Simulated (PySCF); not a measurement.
Someone meant to run BHANDHLYP/6-31G in PySCF on CH8AlNO2Si (SMILES C[SiH2][NH][Al]([OH])[OH]), singlet, geometry from GFN2-xTB (such geometries of metal compounds can be far from the true shape).

PySCF was given this input:
```python
from pyscf import gto, scf, dft

mol = gto.Mole()
mol.atom = '''
    Si   -1.424399    1.424729    0.273627
    C    -2.301129    0.260966   -0.936294
    N     0.133873    0.755213    0.627392
    Al    1.103493   -0.668011    0.080849
    O     2.572179   -0.809013    0.813305
    O     0.601290   -1.758754   -1.054710
    H    -2.194476    1.544065    1.524861
    H    -1.270682    2.762434   -0.327368
    H    -2.375661   -0.740657   -0.523195
    H    -1.757630    0.196398   -1.874210
    H    -3.306329    0.605389   -1.158558
    H     0.652518    1.296348    1.304811
    H     3.409763   -1.213063    0.984467
    H    -0.079413   -2.023128   -1.655361
'''
mol.basis = '6-31g'
mol.charge = 0
mol.spin = 0
mol.verbose = 3
mol.build()

mf = dft.RKS(mol)
mf = mf.define_xc_('0.5*HF + 0.5*B88, LYP', xctype='GGA')
mf.kernel()
```

What the program printed (banner, timings and long lists left out):

```
converged SCF energy = -745.33604324704
```

Task: Diagnose this run.

Result: The hybrid was given through define_xc_ with an HF term. The run ends without an error, but the exact-exchange term is dropped: -745.33604 Eh against -779.91220 Eh for the correct input. Mend: mf.xc = 'bhandhlyp'.
```diff
 mf = dft.RKS(mol)
-mf = mf.define_xc_('0.5*HF + 0.5*B88, LYP', xctype='GGA')
+mf.xc = 'bhandhlyp'
 mf.kernel()
```
